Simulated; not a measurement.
The gradient vanishes at this geometry of CH6OSi2 (drawn as O=C([SiH3])[SiH3]).

```xyz
10

O      0.2902    -1.3008    -1.5132
C      0.1157    -0.5189    -0.6035
Si    -1.6838    -0.1972     0.0581
Si     1.6381     0.4019     0.1802
H     -2.6492    -1.0243    -0.7040
H     -1.7190    -0.5330     1.5070
H     -1.9868     1.2517    -0.0912
H      2.8818    -0.0186    -0.5078
H      1.6914     0.0715     1.6298
H      1.4216     1.8675     0.0446
```
Charge 0, spin multiplicity 1.

Task: Minimum or saddle, according to PBE0/def2-TZVP, restricted?

Result: First-order saddle, 60i cm⁻¹. Vibrational wavenumbers (cm⁻¹): 60i, 59, 150, 280, 294, 421, 478, 479, 651, 722, 820, 904, 918, 927, 933, 935, 937, 1712, 2214, 2221, 2224, 2229, 2255, 2257. The lowest imaginary mode moves mainly H10, H6, H7, H9, H5. Stepping along it and relaxing lowers the energy by 0.10 kcal/mol: the bonds are kept (that point against this one: another conformation, H–Si–C–O torsions 20/101/142° against 0/121/122°), and the point group is then C2 (minimum).
